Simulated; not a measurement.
Reactions of AlF2H6NSi2 (`[F][Al]([F])[N]([SiH3])[SiH3]`).

Gas-phase electronic energies from the program, PBE0-D4/def2-TZVP geometries. CCSD(T)/CBS adds triple-zeta CCSD(T) − MP2 to the extrapolated MP2 energy (def2 sets, frozen cores). This one scheme is used for every species, atoms too. For atomizations the MP2-based limit and the directly extrapolated one differ by several kJ/mol either way, and by 10 to 25 for some Ge, Se and Sn compounds, so smaller differences from it don't rank the levels. Functionals use def2-TZVPP. Open shells (•) are unrestricted, without spin–orbit coupling. Spin–orbit coupling would lower the free atoms: a little for Al, F, Si. def2 core potentials past Kr. For Br, Se, Sn outer-core shells are correlated without core-valence functions, so the limit isn't a true one: a few kJ/mol of doubt a bond, and 10 to 20 or more in all where bonds break to atoms. Scalar relativity is left out up to krypton. One conformer a species, not always the lowest. Close contacts that the SMILES don't draw, and that count in the energies: F···Al 2.03 Å in `[F][Al]([F])[O]CC(F)(F)F`.

| reaction | HF/CBS(def2) (kJ/mol) | MP2/CBS(def2) (kJ/mol) | ωB97M-V (kJ/mol) | CCSD/CBS(def2) (kJ/mol) |
| --- | --- | --- | --- | --- |
| `[F][Al]([F])[N]([SiH3])[SiH3]` → `[F][Al][F]`• + `[SiH3][N][SiH3]`• | 358 | 518 | 486 | 483 |
| `[F][Al]([F])[N]([SiH3])[SiH3]` + NH₃ → `[NH2][Al]([F])[F]` + `[SiH3]N[SiH3]` | -5 | 8 | 6 | 5 |
| `[F][Al]([F])[N]([SiH3])[SiH3]` + `OCC(F)(F)F` → `[F][Al]([F])[O]CC(F)(F)F` + `[SiH3]N[SiH3]` | -48 | -42 | -45 | -44 |
| `[F][Al]([F])[N]([SiH3])[SiH3]` + `[NH2][Sn][O][SiH3]` → `[F][Al]([F])[O][SiH3]` + `[NH2][Sn][N]([SiH3])[SiH3]` | -23 | -30 | -19 | -26 |
| `[F][Al]([F])[N]([SiH3])[SiH3]` + `CC(C)N` → `CC(C)[NH][Al]([F])[F]` + `[SiH3]N[SiH3]` | 8 | 10 | 9 | 10 |
| `[F][Al]([F])[N]([SiH3])[SiH3]` → Al• + 2 F• + 6 H• + N• + 2 Si• | 3169 | 4316 | 4221 | 4188 |
| `[F][Al]([F])[N]([SiH3])[SiH3]` + `C[SeH]` → `C[Se][Al]([F])[F]` + `[SiH3]N[SiH3]` | -16 | -16 | -12 | -14 |
| `[F][Al]([F])[N]([SiH3])[SiH3]` + HBr → `[F][Al]([F])[Br]` + `[SiH3]N[SiH3]` | -69 | -56 | -52 | -56 |
| `[F][Al]([F])[N]([SiH3])[SiH3]` + `N=C=O` → `O=C=[N][Al]([F])[F]` + `[SiH3]N[SiH3]` | -63 | -37 | -37 | -41 |

Give the CCSD(T)/CBS values in the same order. (An estimate is asked.)

Computed: 492, 8, -43, -26, 11, 4239, -14, -53, -36 kJ/mol.

Largest T1 diagnostic: 0.018, for Al•.

Wall-clock times of runs on species here (2 to 15 atoms): PBE0-D4/def2-TZVPP single point (19 runs), 0.46 to 13 s each on 2 to 4 threads, plus one NVIDIA H100 GPU for 2 of the runs; wB97M-V/def2-TZVPP single point (19 runs), 1.5 to 18 s each on 2 to 4 threads, plus one NVIDIA H100 GPU for 2 of the runs; CCSD(T)/def2-TZVPP single point (19 runs), 0.89 s to 4.4 min each on 2 to 4 threads, plus one NVIDIA H100 GPU for 4 of the runs; PBE0-D4/def2-TZVP vibrational analysis (17 runs), 3.5 s to 4.2 min each on 2 to 4 threads. They ran on various AMD EPYC, Arm Neoverse and Intel Xeon processors (where recorded). Some hosts and some GPUs were shared, and the program was a development build.
